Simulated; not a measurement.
Question: Name a neutral molecule of C, F, Si and H with HOMO energy (ωB97M-V/def2-TZVPP) between -10.20 and -9.90 eV and size of the dipole moment (B3LYP/def2-TZVPP) between 1.45 and 1.75 D (PBE0-D4/def2-TZVP geometry).

Answer: `C[SiH2][SiH2]CF` (-10.00 eV, 1.56 D); `F[SiH]1C=C1` (-9.94 eV, 1.49 D); `C#CC(F)[SiH3]` (-10.02 eV, 1.67 D); `FC/C=C/[SiH3]` (-10.01 eV, 1.65 D); `C=C1CC1(F)[SiH3]` (-10.04 eV, 1.58 D); `CC(F)([SiH3])[SiH3]` (-10.14 eV, 1.53 D). Other molecules can fit too; these were computed, each in one conformer that needn't be the lowest.

B3LYP here is the variant with VWN-RPA as its local correlation; programs differ in this.

Wall times of runs on species here: PBE0-D4/def2-TZVP vibrational analysis (4 runs), 44 s to 4 min each. They ran on 2 to 4 threads of Arm Neoverse V1 or Intel Xeon 6975P-C. Shared hosts; development build.
